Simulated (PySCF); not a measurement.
C2H10Al2, charge +1, quartet, geometry from GFN2-xTB of the parent state (such geometries of metal compounds can be far from the true shape) (a state made from the parent by changing its charge; the spin is typed, not shown lowest); MP2/STO-3G (PySCF).

The PySCF input:
```python
from pyscf import gto, scf, mp

mol = gto.M(
    atom='''
Al    1.28736537   -0.01642584    0.22825477
Al   -1.29083694    0.01525372    0.20781473
C     0.02296813    1.65687461   -0.32912975
H     0.89539828    2.29703449   -0.10511443
H    -0.83691170    2.31832018   -0.11884823
H     0.03035899    1.54625732   -1.43281829
H     1.69750573   -0.02562045    1.72313156
H     2.40877121   -0.02718069   -0.84858799
C    -0.01765425   -1.65508046   -0.33835543
H    -0.89351296   -2.29639794   -0.13170284
H     0.83879701   -2.31768363   -0.11796905
H    -0.00747711   -1.53853160   -1.44141118
H    -1.72472561    0.01643009    1.69600003
H    -2.39495672    0.03184494   -0.88667205
''',
    basis='sto-3g',
    charge=1,
    spin=3,
    verbose=3,
)

mf = scf.UHF(mol)
mf.kernel()

pt = mp.MP2(mf)
pt.kernel()
print('E(MP2) = %.10f' % pt.e_tot)
```

**Question.** Write the output that PySCF gives for this input, abridged.

**Answer.** 
```
converged SCF energy = -557.949832514846  <S^2> = 3.8381446  2S+1 = 4.0438321
E(UMP2) = -558.180099054926  E_corr = -0.230266540079664
E(SCS-UMP2) = -558.195801170559  E_corr = -0.245968655712681
E(MP2) = -558.1800990549
```
